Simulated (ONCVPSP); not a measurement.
**Pseudopotential generation for californium (Cf): ONCV, Wu-Cohen, non-relativistic.**

* Element: californium (Cf)
* Generator: ONCVPSP 4.0.1
* Type: optimised norm-conserving Vanderbilt (ONCV)
* Functional: Wu-Cohen
* Relativity: non-relativistic
* Frozen core: [Xe] 4f14 5d10
* Valence charge: 20
* Reference configuration: 5f9 6s2 6p6 6d1 7s2
* Partial waves: 6s+7s: rc 2.40 bohr, ncon 4, nbas 7, qcut 6.2 1/bohr, 2 projectors; 6p: rc 2.35 bohr, ncon 5, nbas 9, qcut 5.6 1/bohr, 2 projectors, debl 3.6 Ha; 6d: rc 2.95 bohr, ncon 4, nbas 8, qcut 6.2 1/bohr, 2 projectors, debl 2.2 Ha; 5f: rc 0.40 bohr, ncon 4, nbas 8, qcut 25.4 1/bohr, 3 projectors, debl 3.6 Ha
* Local potential: polynomial inside 0.35 bohr (lpopt 2, dvloc0 0 Ha)
* Core correction: none

(1) Does the generator finish with these settings?

Results:

(1) No. ONCVPSP 4.0.1 stopped with "ERROR pspot: first pseudo wave function has node, program will stop": the optimised pseudo-wave of the first projector has a node, so the radial equation cannot be inverted for a potential. It happened in the f channel.

Time and hardware: the ONCVPSP run behind this lasted 2.1 s of wall time on one thread (processor not recorded).
